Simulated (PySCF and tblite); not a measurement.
The numbers below are computed, except where a source is named.
C₇H₁₀O, numbered as in [OH:1][C:2]1=[CH:3][C@H:4]2[CH2:5][CH2:6][C@@H:7]1[CH2:8]2.

Level: B3LYP-D3(BJ)/def2-SVP (IEF-PCM, dichloromethane)//GFN2-xTB, thermal terms from GFN2-xTB, symmetry numbers and mirror pairs counted. Conformers within 2.5 kcal/mol (GFN2-xTB free energy) were kept, 3 at most. GIAO shieldings: wB97X-D/pcSseg-1 (IEF-PCM, dichloromethane). Shifts are against TMS (¹H), TMS (¹³C) at the same level; of two unlike H on one atom, a is the less shielded. (PySCF 2.14, tblite 0.8.)

(1) Predict the averaged NMR shifts at 298.15 K.

(2) How do the conformers differ?

H on N, O and S are left out: they exchange, and hydrogen bonds move them by several ppm. Shifts are unscaled: against experiment ¹³C can be off by 15 ppm or more and ¹H by 0.8 ppm.

Results:

(1) ¹H: 4.94 (H3, 1H), 2.64 (H4, 1H), 2.53 (H7, 1H), 1.82 (H5a, 1H), 1.78 (H6a, 1H), 1.46 (H8a, 1H), 1.37 (H6b, 1H), 1.26 (H5b, 1H), 1.06 (H8b, 1H) ppm. ¹³C: 176.1 (C2), 105.9 (C3), 52.1 (C8), 48.2 (C7), 43.4 (C4), 31.5 (C5), 28.1 (C6) ppm.

(2) Torsions listed: H1–O1–C2–C7. The 5-ring runs over atoms 2–3–4–8–7. The 5-ring runs over atoms 4–5–6–7–8.
| conformer | shape | weight % |
| --- | --- | --- |
| 1 | 5-ring envelope (ring torsions 34, -51, 50, -34, 0°); 5-ring envelope (ring torsions 1, 36, -58, 58, -37°); 176° | 71.0 |
| 2 | 5-ring envelope (ring torsions 34, -51, 50, -34, 0°); 5-ring envelope (ring torsions 0, 36, -58, 58, -37°); -8° | 29.0 |

```tsv
signal	1	2	average
H3	4.93	4.97	4.94
H4	2.62	2.68	2.64
H5a	1.82	1.83	1.82
H5b	1.26	1.27	1.26
H6a	1.79	1.78	1.78
H6b	1.37	1.38	1.37
H7	2.56	2.45	2.53
H8a	1.46	1.46	1.46
H8b	1.06	1.04	1.06
C2	176.6	174.9	176.1
C3	105.9	106.1	105.9
C4	43.3	43.8	43.4
C5	31.6	31.3	31.5
C6	28.1	28.3	28.1
C7	47.3	50.3	48.2
C8	52.1	52.1	52.1
```

Cost: the run behind this (18 atoms in its input) needed 1.7 min (wall time) on one thread of Arm Neoverse V1. The host was shared, so the time is rough.
